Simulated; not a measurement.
Species: Pm3+. Configuration: [Xe] 4f4.

Calculated with a radial shooting solver on a logarithmic mesh with Libxc functionals: Dirac Kohn-Sham, PBE, spin-unpolarised, spherical densities, point nucleus; open shells are shared between the two j in proportion to 2j + 1.

Energy parts (eV):
part                      energy
total                 -272812.05
kinetic                295041.73
electron-nucleus      -665776.73
Hartree                104146.71
exchange-correlation    -6223.76

Orbitals (lengths in bohr, moments of r in powers of bohr; r(max) is where P^2 peaks; r(90%) holds 90 % of the orbital's charge):
| orbital | occ. | eigenvalue (eV) | r(90%) | <1/r> | <r^4> | r(max) | small-component weight |
|---|---|---|---|---|---|---|---|
| 1s1/2 | 2 | -45011.67 | 0.0419 | 67.44 | 1.417e-06 | 0.01479 | 5.13e-02 |
| 2s1/2 | 2 | -7340.929 | 0.153 | 15.99 | 0.0002288 | 0.08395 | 1.12e-02 |
| 2p1/2 | 2 | -6952.725 | 0.136 | 15.97 | 0.0001428 | 0.06371 | 1.13e-02 |
| 2p3/2 | 4 | -6392.521 | 0.144 | 14.29 | 0.0001825 | 0.06924 | 1.05e-02 |
| 3s1/2 | 2 | -1625.786 | 0.382 | 5.804 | 0.009085 | 0.2388 | 3.50e-03 |
| 3p1/2 | 2 | -1459.490 | 0.375 | 5.717 | 0.008355 | 0.2258 | 3.44e-03 |
| 3p3/2 | 4 | -1346.856 | 0.393 | 5.296 | 0.01005 | 0.2376 | 3.24e-03 |
| 3d3/2 | 4 | -1058.067 | 0.366 | 5.168 | 0.007468 | 0.1899 | 3.12e-03 |
| 3d5/2 | 6 | -1033.666 | 0.371 | 5.062 | 0.007908 | 0.1932 | 3.06e-03 |
| 4s1/2 | 2 | -348.2032 | 0.850 | 2.418 | 0.2275 | 0.5520 | 1.10e-03 |
| 4p1/2 | 2 | -284.8856 | 0.883 | 2.313 | 0.2626 | 0.5586 | 1.03e-03 |
| 4p3/2 | 4 | -260.1848 | 0.924 | 2.173 | 0.3147 | 0.5837 | 9.58e-04 |
| 4d3/2 | 4 | -156.0208 | 1.02 | 1.956 | 0.4653 | 0.5969 | 8.04e-04 |
| 4d5/2 | 6 | -151.6080 | 1.04 | 1.921 | 0.4932 | 0.6051 | 7.85e-04 |
| 4f5/2 | 1.71429 | -31.9254 | 1.59 | 1.397 | 3.130 | 0.6240 | 4.46e-04 |
| 4f7/2 | 2.28571 | -31.3955 | 1.61 | 1.384 | 3.281 | 0.6287 | 4.39e-04 |
| 5s1/2 | 2 | -69.1894 | 2.01 | 0.9468 | 7.164 | 1.275 | 2.44e-04 |
| 5p1/2 | 2 | -51.5661 | 2.26 | 0.8438 | 11.30 | 1.386 | 1.98e-04 |
| 5p3/2 | 4 | -47.9180 | 2.37 | 0.7965 | 13.70 | 1.454 | 1.81e-04 |

The highest occupied level is 4f7/2 at -31.396 eV. Summed over all electrons, <r^2> = 36.81 bohr^2, which gives a Langevin (diamagnetic) susceptibility term of -29.2 x 10^-6 cm^3/mol. The density falls to 0.001 e/bohr^3 at r = 3.35 bohr.

The run behind this took 0.16 s of wall time on one thread (processor not recorded).
